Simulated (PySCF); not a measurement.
The isolated species Cu(THT)F, `[F][Cu]<-[S]1CCCC1` is ionised with synchrotron light (hν = 950.0 eV). Calculated photoelectron kinetic energies of its computed core levels, recoil neglected:

```json
{"line": "1", "kinetic energy (eV)": "658.40"}
{"line": "2", "kinetic energy (eV)": "658.27"}
{"line": "3", "kinetic energy (eV)": "261.74"}
```

Computed with PySCF, delta-SCF UKS SCAN, pcX-2 on the ionised atom (unc-x2c-TZVPall on a metal), pcseg-1 elsewhere, spin-free X2C.

Problem. Convert to binding energies and name the level and atom behind each line. Bonds: Cu1–S2, Cu1–F15, S2–C3, S2–C6, C3–C4, C4–C5, C5–C6. Hydrogens: H7, H8 on C3; H9, H10 on C4; H11, H12 on C5; H13, H14 on C6.

Solution. Against the vacuum level, binding energy = hν − kinetic energy.

| line | binding energy (eV) | level | atoms | environment |
| --- | --- | --- | --- | --- |
| 1 | 291.60 | C 1s | C4/C5 | carbon bonded to 2 C and 2 H |
| 2 | 291.73 | C 1s | C3/C6 | carbon bonded to C, S and 2 H |
| 3 | 688.26 | F 1s | F15 | fluorine bonded to Cu |

Out of reach at this photon energy: S 1s (2478.2 eV). Cu 2p is left out, as a line lies within 20 eV of the photon energy or above it.

Problem. Where does line 3 move with hν = 1000.0 eV?

Solution. To 1000.0 − 688.26 = 311.74 eV; every photoline shifts by the change in photon energy, +50.0 eV.

The 2 C 1s values lie within 0.13 eV of each other; Gaussian lines of 0.5 eV full width would blend them into one maximum.

Problem. Which effective nuclear charge Zeff reproduces each element's mean 1s value in the hydrogen-like formula E = 13.606 eV × Zeff²?

Solution. C (Z = 6): mean 291.7 eV, Zeff = 4.63, Z − Zeff = 1.37; F (Z = 9): mean 688.3 eV, Zeff = 7.11, Z − Zeff = 1.89. Means run over the listed sites, weighted by atom count.

Other core shells, valence and Auger electrons aren't listed. One atom of each set of topologically equivalent atoms was ionised and stands for the set; in this conformer not all members are related by symmetry, and their own values weren't computed. Not every level is listed. Isolated species at its PBE0-D3(BJ)/def2-SVP geometry, gas phase. Metal 2p energies of this one-determinant scheme are less reliable than its 1s energies.

The PySCF run behind this (15 atoms in its input) took 77 s of wall time on one thread of Arm Neoverse V1, with a peak memory of 0.79 GiB. The host was shared with other jobs.
